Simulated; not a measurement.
Reactions of CH$_{3}$F$_{2}$GaSe (`C[Se][Ga]([F])[F]`).

Calculated with an electronic-structure code (gas phase, PBE0-D4/def2-TZVP geometries, no zero-point term in ΔE). CBS: MP2 limit from def2 TZ/QZ plus the TZ coupled-cluster correction, frozen cores. This one scheme is used for every species, atoms too. DFT in def2-TZVPP. No spin–orbit coupling; open shells (•) take unrestricted orbitals. Spin–orbit coupling would lower the free atoms: a little for C, F; clearly for Ga, Se. For Br, Ga, Ge, Se outer-core shells are correlated without core-valence functions, so the limit isn't a true one: a few kJ/mol of doubt a bond, and 10 to 20 or more in all where bonds break to atoms. Scalar relativity is left out up to krypton. Each species was taken in one conformer, which may not be the lowest.

```csv
reaction,B2PLYP (eV),MP2/CBS(def2) (eV),ωB97M-V (eV)
`C[Se][Ga]([F])[F]` + acetylene → `C#C[Se]C` + `[F][GaH][F]`,1.24,1.28,1.25
`C[Se][Ga]([F])[F]` + `[F][AlH2]` → `C[Se][AlH][F]` + `[F][GaH][F]`,-0.23,-0.25,-0.26
`C[Se][Ga]([F])[F]` + `[CH3][AlH2]` → `[CH3][AlH][Se]C` + `[F][GaH][F]`,-0.31,-0.35,-0.34
`C[Se][Ga]([F])[F]` → `[CH2]` (triplet) + `[F][Ga]([F])[SeH]`,4.36,4.61,4.46
`C[Se][Ga]([F])[F]` + `[OH][GeH2][SH]` → `C[O][GeH2][SH]` + `[F][Ga]([F])[SeH]`,0.48,0.58,0.46
`C[Se][Ga]([F])[F]` → C• + 2 F• + Ga• + 3 H• + Se•,28.41,29.85,28.57
`C[Se][Ga]([F])[F]` + H₂ → `[F][Ga]([F])[SeH]` + CH₄,-0.82,-0.70,-0.79
`C[Se][Ga]([F])[F]` + HBr → `[F][Ga]([F])[Br]` + `C[SeH]`,-0.14,-0.08,-0.13
`C[Se][Ga]([F])[F]` + H₂ → `[F][GaH][F]` + `C[SeH]`,0.74,0.90,0.73
`C[Se][Ga]([F])[F]` + CH₃SH → `C[S][Ga]([F])[F]` + `C[SeH]`,0.18,0.19,0.17
```

(1) Give the CCSD(T)/CBS values in the same order. (Estimate.)

Largest T1 diagnostic: 0.015, for `[F][GaH][F]`.

Answers

(1) The program gave: 1.31, -0.24, -0.33, 4.46, 0.51, 28.93, -0.75, -0.09, 0.81, 0.19 eV.

Wall times of runs on species here (2 to 11 atoms): PBE0-D4/def2-TZVPP single point (19 runs), 0.05 to 4.9 s each on 2 to 4 threads; CCSD(T)/def2-TZVPP single point (19 runs), 0.1 s to 5 min each on 2 to 4 threads, plus one NVIDIA H100 GPU for 2 of the runs; wB97M-V/def2-TZVPP single point (19 runs), 0.15 to 16 s each on 2 to 4 threads; PBE0-D4/def2-TZVP vibrational analysis (18 runs), 0.15 s to 3 min each on 2 to 4 threads. They ran on various AMD EPYC, Arm Neoverse and Intel Xeon processors (where recorded). Some hosts and some GPUs were shared, and the program was a development build.
